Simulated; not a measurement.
The input (input.yaml):

```yaml
crystal:
  periodic: [false, false, false]
  atoms:
    - { symbol: C, position_ang: [-0.9827, 0.4889, -0.914] }
    - { symbol: Ge, position_ang: [0.0461, -0.6693, 0.1554] }
    - { symbol: "N", position_ang: [1.0607, 0.3337, 1.3208] }
    - { symbol: H, position_ang: [-1.578, -0.0492, -1.6311] }
    - { symbol: H, position_ang: [-0.3651, 1.204, -1.5186] }
    - { symbol: H, position_ang: [-1.69, 1.15, -0.2666] }
    - { symbol: H, position_ang: [0.9975, -1.5017, -0.7632] }
    - { symbol: H, position_ang: [-0.8392, -1.5947, 0.9544] }
    - { symbol: H, position_ang: [0.88145, 1.35393, 1.17276] }
    - { symbol: H, position_ang: [0.69263, 0.1498, 2.32332] }
basis:
  gaussian: { orbitals: def2-SVP }
hamiltonian:
  xc: b3lyp
relax:
  f_tol: 0.015
  max_steps: 40
```

Run as:

```bash
$ dft run input.yaml --threads 2 --pin off --max-ram 3072MiB --backend cpu --events-out ev --progress --plain --runs-dir out
```

Hardware: 2 threads of Intel(R) Xeon(R) Platinum 8488C (Sapphire Rapids), on a shared host.

Roughly how long does this run take, and how much memory?

25 s, with a peak of 0.22 GiB, for 15 ionic steps.
